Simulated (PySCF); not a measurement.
Isomers of CH14N2OSi4.

All values: PBE0/pcSseg-1 (PySCF) at GFN2-xTB geometries, gas phase, one conformer each.

(1) Rank by dipole moment, lowest first.
A. `[CH3:1][SiH2:2][N:3]([SiH2:4][NH2:5])[SiH2:6][O:7][SiH3:8]` with C1–Si2–N3–Si4 64°, Si2–N3–Si4–N5 -126°, N3–Si4–N5–H -43° and -177°, Si2–N3–Si6–O7 -176°, N3–Si6–O7–Si8 90°
B. `[NH2:1][SiH2:2][O:3][SiH2:4][N:5]([SiH3:6])[CH2:7][SiH3:8]` with H–N1–Si2–O3 -71° and 71°, N1–Si2–O3–Si4 82°, Si2–O3–Si4–N5 -89°, O3–Si4–N5–Si6 -170°, Si4–N5–C7–Si8 77°
C. `[CH3:1][SiH2:2][Si@:3]([NH2:4])([OH:5])[N:6]([SiH3:7])[SiH3:8]` with C1–Si2–Si3–N4 30°, Si2–Si3–N4–H -55° and 79°, Si2–Si3–O5–H -178°, Si2–Si3–N6–Si7 106°
D. `[CH3:1][SiH2:2][N:3]([SiH3:4])[Si@:5]([NH2:6])([OH:7])[SiH3:8]` with C1–Si2–N3–Si4 92°, Si2–N3–Si5–N6 105°, N3–Si5–N6–H -177° and 49°, N3–Si5–O7–H 58°
E. `[CH3:1][NH:2][SiH2:3][O:4][SiH2:5][N:6]([SiH3:7])[SiH3:8]` with C1–N2–Si3–O4 -177°, N2–Si3–O4–Si5 -150°, Si3–O4–Si5–N6 -177°, O4–Si5–N6–Si7 179°

Results:

(1) A (0.98 D), E (1.18 D), B (1.43 D), C (1.88 D), D (2.26 D).

All values together:

```json
{"SMILES": "C[SiH2][Si@](N)(O)N([SiH3])[SiH3]", "μ (D)": "1.88", "HOMO (eV)": "-7.17", "LUMO (eV)": "0.08", "lowest IAO charge (e)": "-1.054 (N)", "highest IAO charge (e)": "+1.194 (Si)", "lowest Hirshfeld charge (e)": "-0.353 (N)", "highest Hirshfeld charge (e)": "+0.395 (Si)"}
{"SMILES": "N[SiH2]O[SiH2]N([SiH3])C[SiH3]", "μ (D)": "1.43", "HOMO (eV)": "-6.62", "LUMO (eV)": "0.31", "lowest IAO charge (e)": "-0.891 (O)", "highest IAO charge (e)": "+1.119 (Si)", "lowest Hirshfeld charge (e)": "-0.309 (N)", "highest Hirshfeld charge (e)": "+0.426 (Si)"}
{"SMILES": "CN[SiH2]O[SiH2]N([SiH3])[SiH3]", "μ (D)": "1.18", "HOMO (eV)": "-6.78", "LUMO (eV)": "0.07", "lowest IAO charge (e)": "-1.052 (N)", "highest IAO charge (e)": "+1.137 (Si)", "lowest Hirshfeld charge (e)": "-0.349 (N)", "highest Hirshfeld charge (e)": "+0.427 (Si)"}
{"SMILES": "C[SiH2]N([SiH2]N)[SiH2]O[SiH3]", "μ (D)": "0.98", "HOMO (eV)": "-7.30", "LUMO (eV)": "0.04", "lowest IAO charge (e)": "-1.059 (N)", "highest IAO charge (e)": "+1.119 (Si)", "lowest Hirshfeld charge (e)": "-0.351 (N)", "highest Hirshfeld charge (e)": "+0.422 (Si)"}
{"SMILES": "C[SiH2]N([SiH3])[Si@](N)(O)[SiH3]", "μ (D)": "2.26", "HOMO (eV)": "-7.29", "LUMO (eV)": "0.02", "lowest IAO charge (e)": "-1.044 (N)", "highest IAO charge (e)": "+1.197 (Si)", "lowest Hirshfeld charge (e)": "-0.351 (N)", "highest Hirshfeld charge (e)": "+0.399 (Si)"}
```

Conformers: `[CH3:1][SiH2:2][Si@:3]([NH2:4])([OH:5])[N:6]([SiH3:7])[SiH3:8]` with C1–Si2–Si3–N4 30°, Si2–Si3–N4–H -55° and 79°, Si2–Si3–O5–H -178°, Si2–Si3–N6–Si7 106°; `[NH2:1][SiH2:2][O:3][SiH2:4][N:5]([SiH3:6])[CH2:7][SiH3:8]` with H–N1–Si2–O3 -71° and 71°, N1–Si2–O3–Si4 82°, Si2–O3–Si4–N5 -89°, O3–Si4–N5–Si6 -170°, Si4–N5–C7–Si8 77°; `[CH3:1][NH:2][SiH2:3][O:4][SiH2:5][N:6]([SiH3:7])[SiH3:8]` with C1–N2–Si3–O4 -177°, N2–Si3–O4–Si5 -150°, Si3–O4–Si5–N6 -177°, O4–Si5–N6–Si7 179°; `[CH3:1][SiH2:2][N:3]([SiH2:4][NH2:5])[SiH2:6][O:7][SiH3:8]` with C1–Si2–N3–Si4 64°, Si2–N3–Si4–N5 -126°, N3–Si4–N5–H -43° and -177°, Si2–N3–Si6–O7 -176°, N3–Si6–O7–Si8 90°; `[CH3:1][SiH2:2][N:3]([SiH3:4])[Si@:5]([NH2:6])([OH:7])[SiH3:8]` with C1–Si2–N3–Si4 92°, Si2–N3–Si5–N6 105°, N3–Si5–N6–H -177° and 49°, N3–Si5–O7–H 58°.

Timing: 5 timed runs behind this (PBE0/pcSseg-1 NMR shielding; inputs of 22 atoms) took 37 to 46 s of wall time each (median 39 s), on one thread of Intel Xeon 6975P-C. The hosts were shared with other jobs.
